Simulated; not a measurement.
Results of a calculation; reference values are marked as such.
Np LXIII, configuration [Ar] 3d10 4s2 4p1. Code: a radial shooting solver on a logarithmic mesh with Libxc functionals. Model: non-relativistic Kohn-Sham, LB94 model potential, spin-polarised, spherical densities, point nucleus; open shells are filled with parallel spins first (spin-orbit coupling, left out, can overturn this in heavy ions); relativity is left out, which matters for an element this heavy.

Normalised radial functions P(r) = r R(r), r in bohr:

| r | 3d down | 4p up | 4p down |
|---|---|---|---|
| 0.001237 | 0.0001 | 0.0073 | 0.0073 |
| 0.001572 | 0.0002 | 0.0116 | 0.0116 |
| 0.001999 | 0.0004 | 0.0183 | 0.0184 |
| 0.002541 | 0.0007 | 0.0289 | 0.0290 |
| 0.003205 | 0.0014 | 0.0445 | 0.0446 |
| 0.004074 | 0.0029 | 0.0690 | 0.0692 |
| 0.005179 | 0.0057 | 0.1059 | 0.1062 |
| 0.006584 | 0.0113 | 0.1600 | 0.1605 |
| 0.008303 | 0.0215 | 0.2342 | 0.2349 |
| 0.01056 | 0.0412 | 0.3392 | 0.3402 |
| 0.01342 | 0.0776 | 0.4757 | 0.4771 |
| 0.01706 | 0.1429 | 0.6393 | 0.6412 |
| 0.02169 | 0.2557 | 0.8108 | 0.8131 |
| 0.02735 | 0.4339 | 0.9440 | 0.9467 |
| 0.03477 | 0.7180 | 0.9791 | 0.9819 |
| 0.0442 | 1.1245 | 0.8196 | 0.8220 |
| 0.05618 | 1.6444 | 0.3924 | 0.3935 |
| 0.07085 | 2.1901 | -0.2577 | -0.2584 |
| 0.09007 | 2.6573 | -0.9840 | -0.9868 |
| 0.1145 | 2.8359 | -1.3813 | -1.3851 |
| 0.1456 | 2.5848 | -1.0427 | -1.0454 |
| 0.1851 | 1.9360 | 0.0937 | 0.0941 |
| 0.2334 | 1.1575 | 1.4236 | 1.4273 |
| 0.2967 | 0.4997 | 2.1555 | 2.1576 |
| 0.3771 | 0.1454 | 1.8232 | 1.8198 |
| 0.4794 | 0.0256 | 0.9393 | 0.9357 |
| 0.6046 | 0.0026 | 0.2951 | 0.2938 |
| 0.7686 | 0.0001 | 0.0472 | 0.0470 |
| 0.9771 | 0.0000 | 0.0034 | 0.0034 |

3d down: eigenvalue -7312.0 eV, 0 radial nodes, <r> = 0.135 bohr, 90 % of the charge inside 0.207 bohr. 4p up: eigenvalue -4022.2 eV, 2 radial nodes at r = 0.0651, 0.182 bohr, <r> = 0.309 bohr, 90 % of the charge inside 0.438 bohr. 4p down (empty): eigenvalue -4020.0 eV, 2 radial nodes at r = 0.0651, 0.182 bohr, <r> = 0.308 bohr, 90 % of the charge inside 0.438 bohr.

The calculation behind this took 0.25 s on one thread (processor not recorded).
